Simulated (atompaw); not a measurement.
**Pseudopotential generation for thorium (Th): PAW (atompaw), PBE, scalar-relativistic.**

* Element: thorium (Th)
* Generator: atompaw 4.2.0.5
* Type: PAW
* Functional: PBE
* Relativity: scalar-relativistic
* Frozen core: [Xe] 4f14 5d10
* Valence charge: 12
* Reference configuration: 5f0 6s2 6p6 6d2 7s0 7p0 (charge +2)
* Partial waves: 6s (bound): rc 2.75 bohr; 7s (bound, empty): rc 3.00 bohr; 6p (bound): rc 2.40 bohr; 7p (bound, empty): rc 3.00 bohr; 6d (bound): rc 3.00 bohr; 6d channel at 0.1 Ry: rc 3.00 bohr; 5f (bound, empty): rc 3.00 bohr; 5f channel at 0.35 Ry: rc 2.20 bohr
* Local potential: bessel scheme, radius 2.80 bohr
* Core correction: smooth core density matched at 2.95 bohr
* Augmentation charge: sinc compensation charge, radius 2.50 bohr; PAW radius 3.00 bohr; waves and projectors: custom polynom2 7 10 vanderbiltortho

Problem. Estimate the cutoffs (Ry, on a coarse ladder) from which the occupation-weighted sum of valence levels, in a spherical-Bessel basis at the reference potential, stays within 10 and 1 mRy of its value at 400 Ry.

Solution. 25 Ry and 45 Ry.

Problem. What does a ghost test show?

Solution. No extra level below or beside the all-electron valence levels (s, p, d, f tested). The logarithmic derivative shows an extra or strongly shifted pseudo pole above the reference energy (s near 0.16 Ry).

Problem. Is the overlap operator S = 1 + Σ q|β⟩⟨β| positive definite (Bessel basis up to 400 Ry)?

Solution. Yes: its lowest eigenvalue is 0.47 (p channel).

Run time: the atompaw run behind this took 12 s (wall time) on one thread (processor not recorded).
